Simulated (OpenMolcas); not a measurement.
## How basis sets differ on C3H3F3O2 (methyl trifluoroacetate)

C3H3F3O2 has 11 atoms, charge 0, and is taken as a singlet. As SMILES, `COC(=O)C(F)(F)F`. Geometry: relaxed at GFN2-xTB. This is one conformer, not always the lowest.

```xyz
11

C     0.9877   -1.3980    0.8075
O     0.0547   -0.3267    0.6541
C    -0.0117    0.2268   -0.5359
O     0.6170   -0.0590   -1.5094
C    -1.0735    1.3688   -0.5062
F    -0.7343    2.3187    0.3729
F    -1.2037    1.9461   -1.6969
F    -2.2748    0.9031   -0.1452
H     0.9234   -1.7009    1.8487
H     1.9943   -1.0554    0.5640
H     0.7209   -2.2235    0.1464
```

Each level gives the dipole moment (D). The values are calculated.

```tsv
level	kind	program	value (D)	CPU time
HF/ANO-S-MB	Hartree–Fock	OpenMolcas	2.95	2.8 s
HF/STO-3G	Hartree–Fock	OpenMolcas	2.11	2 s
HF/3-21G	Hartree–Fock	OpenMolcas	3.46	4 s
HF/6-31G	Hartree–Fock	OpenMolcas	3.76	4.4 s
HF/6-31G* (spherical functions)	Hartree–Fock	OpenMolcas	3.18	15 s
HF/6-31G** (spherical functions)	Hartree–Fock	OpenMolcas	3.19	20 s
HF/6-311G** (RICD fitting)	Hartree–Fock	OpenMolcas	3.31	13 s
HF/6-311++G** (RICD fitting)	Hartree–Fock	OpenMolcas	3.41	19 s
```

The values span 2.11 to 3.76 D. Sets without polarisation functions give poor dipoles. Without the sets that lack polarisation functions the rows with a basis span only 3.18 to 3.41 D. CPU times are rough (shared hosts, several kinds of processor): they show what a rung costs within a factor of a few.

Hardware for the timed runs behind this: one thread of Arm Neoverse V1 or Arm Neoverse V2. The machines were shared with other jobs.
